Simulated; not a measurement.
CH₇AlFNSi, SMILES `N[SiH](F)[CH2][AlH2]` at its PBE0-D4/def2-TZVP geometry, where that method's forces vanish. The species carries charge 0 and has multiplicity 1.

```xyz
12

N    -0.9175   -1.3639   -1.3311
Si   -0.7552   -0.5502    0.1376
F    -1.0405    1.1304   -0.0831
C     0.9331   -0.3216    0.7738
Al    0.8497    1.6555    0.4311
H    -0.1751   -1.4054   -2.0093
H    -1.8119   -1.6002   -1.7263
H    -1.8879   -0.9104    1.0145
H     1.6925   -0.8786    0.2236
H     1.0142   -0.5588    1.8368
H     1.4600    2.1810   -0.9398
H     0.6386    2.6223    1.6722
```

Task: What forces (eV/Å) does r2SCAN-D4/def2-TZVPP give on these atoms? (An estimate is asked.)

Result: Computed: 
```
N1  -0.001  0.000  0.023
Si2  0.019 -0.036  0.067
F3   0.008  0.082 -0.003
C4  -0.004  0.015  0.002
Al5 -0.039  0.014 -0.011
H6  -0.004 -0.010 -0.029
H7  -0.001 -0.010 -0.036
H8   0.016  0.007 -0.017
H9  -0.005 -0.015  0.024
H10  0.021 -0.015 -0.020
H11 -0.013 -0.012  0.026
H12  0.004 -0.019 -0.026
```

Wall times of runs on this molecule (12 atoms): PBE0-D4/def2-TZVPP single point, 1.3 s; r2SCAN-D4/def2-TZVPP single point, 1.8 s; PBE0-D4/def2-TZVP relaxation, 16 s. They ran on 4 threads of AMD EPYC 9R45. The hosts were shared with other jobs. The program was a development build.
